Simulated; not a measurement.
A set of 12 reactions (hydrogenolysis), with CCSD(T)/CBS values in kJ/mol:

| reaction | ΔE |
| --- | --- |
| `CC(C)CCCl` + H₂ → `CCC(C)C` + HCl | -73.7 |
| `CC(C)C(C)Cl` + H₂ → `CCCl` + `CCC` | -42.3 |
| `C[S][Al]([F])[Cl]` + H₂ → `C[S][AlH][F]` + HCl | 140.6 |
| `COC(=S)[TeH]` + H₂ → `COC=S` + H₂Te | -40.8 |
| `C/N=C\[SiH2]S` + H₂ → `C/N=C\[SiH3]` + H₂S | 38.8 |
| `C[Si]Cl` + H₂ → `[SiH]Cl` + CH₄ | -13.6 |
| `N[SiH2]C(Cl)Cl` + H₂ → `N[SiH3]` + `ClCCl` | -11.7 |
| `OC(F)([SiH3])CF` + H₂ → `OC(F)CF` + SiH₄ | -49.3 |
| `O[SiH2][SiH2]CF` + H₂ → `FC[SiH2][SiH3]` + H₂O | 52.6 |
| `NB1OC1F` + H₂ → `FC1BO1` + NH₃ | 81.2 |
| `B[Si](C)(F)[SiH3]` + H₂ → `B[SiH](C)[SiH3]` + H–F | 102.8 |
| `[CH3][Mg][F]` + H₂ → `[F][MgH]` + CH₄ | -33.3 |

Program: an electronic-structure code. Geometries: PBE0-D4/def2-TZVP. ΔE: electronic, gas phase. CCSD(T)/CBS adds triple-zeta CCSD(T) − MP2 to the extrapolated MP2 energy (def2 sets, frozen cores). This one scheme is used for every species. Double bonds are as drawn, so ΔE can hold a change between cis and trans. Functionals use def2-TZVPP. B3LYP here is the variant with VWN-RPA as its local correlation; programs differ in this. Elements past krypton have def2 core potentials. For Mg, Te outer-core shells are correlated without core-valence functions, which leaves a few kJ/mol of doubt a bond. Each species was taken in one conformer, which may not be the lowest.

Question: Give the mean, mean absolute and largest difference (level minus CCSD(T)/CBS, kJ/mol) for: PBE0-D4, B3LYP-D4, ωB97X-V, ωB97M-V, PBE, PBE0, B3LYP, HF/def2-TZVPP, SCS-MP2/def2-TZVPP, CCSD/def2-TZVPP, CCSD(T)/def2-TZVPP, MP2/def2-QZVPP, HF/CBS(def2), MP2/CBS(def2). (Best estimate.)

Answer: the program gave:
```
             level   mean  mean absolute  largest
           PBE0-D4   -2.6            4.1     -8.0
          B3LYP-D4   -0.8            4.0    -10.2
           ωB97X-V   -3.3            5.0    -15.5
           ωB97M-V   -1.3            3.4    -13.3
               PBE   -4.1            5.1    -18.4
              PBE0   -7.9            8.7    -19.7
             B3LYP  -10.5           11.8    -31.0
     HF/def2-TZVPP  -24.0           24.8    -59.1
SCS-MP2/def2-TZVPP   -2.3            3.6     -7.2
   CCSD/def2-TZVPP   -8.7            8.7    -23.2
CCSD(T)/def2-TZVPP   -3.7            3.9    -10.7
    MP2/def2-QZVPP    6.0            6.0     13.4
      HF/CBS(def2)  -23.8           25.0    -58.2
     MP2/CBS(def2)    7.5            7.5     17.7
```

The largest T1 diagnostic in the set is 0.017, for `COC=S` (customary mark 0.02).

CCSD(T)/CBS is a level of theory with its own doubt, and the functionals carry their triple-zeta basis error, so these figures describe this set and don't rank the functionals.

Wall-clock times of runs on species here (2 to 17 atoms): PBE0-D4/def2-TZVPP single point (35 runs), 0.05 to 21 s each on 2 to 4 threads, plus one NVIDIA H100 GPU for 3 of the runs; wB97X-V/def2-TZVPP single point (35 runs), 0.15 to 28 s each on 2 to 4 threads, plus one NVIDIA H100 GPU for 3 of the runs; PBE0-D4/def2-TZVP vibrational analysis (25 runs), 0.15 s to 3.1 min each on 2 to 4 threads; MP2/def2-QZVPP single point (20 runs), 6.5 to 33 s each on 2 to 4 threads, plus one NVIDIA H100 GPU for 3 of the runs. They ran on various AMD EPYC, Arm Neoverse and Intel Xeon processors (where recorded). Some hosts and some GPUs were shared, and the program was a development build.
